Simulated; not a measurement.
Values are calculated unless marked as measured or tabulated.
Valence configurations of Fm2+ (all share [Rn]). Level of theory: Dirac Kohn-Sham, PBE, spin-unpolarised, spherical densities, finite nucleus; open shells fill j = l - 1/2 first; Fermi nuclear charge, rms radius 5.89 fm (estimated from 0.836 A^(1/3) + 0.57 fm) (a radial shooting solver on a logarithmic mesh with Libxc functionals). Energies are relative to 5f12; eigenvalues in eV.

| valence | E (eV) | e(5f5/2) | e(5f7/2) | e(6d3/2) | e(7p1/2) | e(7s1/2) |
|---|---|---|---|---|---|---|
| 5f12 | 0.000 | -20.491 | -18.527 | - | - | - |
| 5f11.5 7s0.5 | 1.890 | -23.493 | -21.477 | - | - | -16.655 |
| 5f11.5 6d0.5 | 2.838 | -22.634 | -20.620 | -14.268 | - | - |
| 5f11 7s1 | 4.850 | -26.639 | -24.569 | - | - | -17.530 |
| 5f11 6d1 | 6.365 | -24.820 | -22.757 | -14.993 | - | - |
| 5f11 7p1 | 9.545 | -27.692 | -25.619 | - | -13.429 | - |
| 5f10 7s2 | 14.241 | -33.274 | -31.096 | - | - | -19.277 |
| 5f10 6d2 | 15.600 | -29.298 | -27.136 | -16.397 | - | - |
| 5f9.5 6d2 7p0.5 | 23.506 | -33.070 | -30.853 | -18.118 | -13.604 | - |
| 5f8.5 6d2 7s1 7p0.5 | 38.319 | -39.886 | -37.563 | -20.868 | -14.772 | -20.155 |

NIST lists [Rn] 5f12 as the ground configuration; this level of theory agrees among the configurations tried. The energies are those of spherical spin-averaged densities, not of single terms.

Time and hardware: 10 timed runs behind this took 0.26 to 0.29 s of wall time each (median 0.28 s), on one thread (processor not recorded).
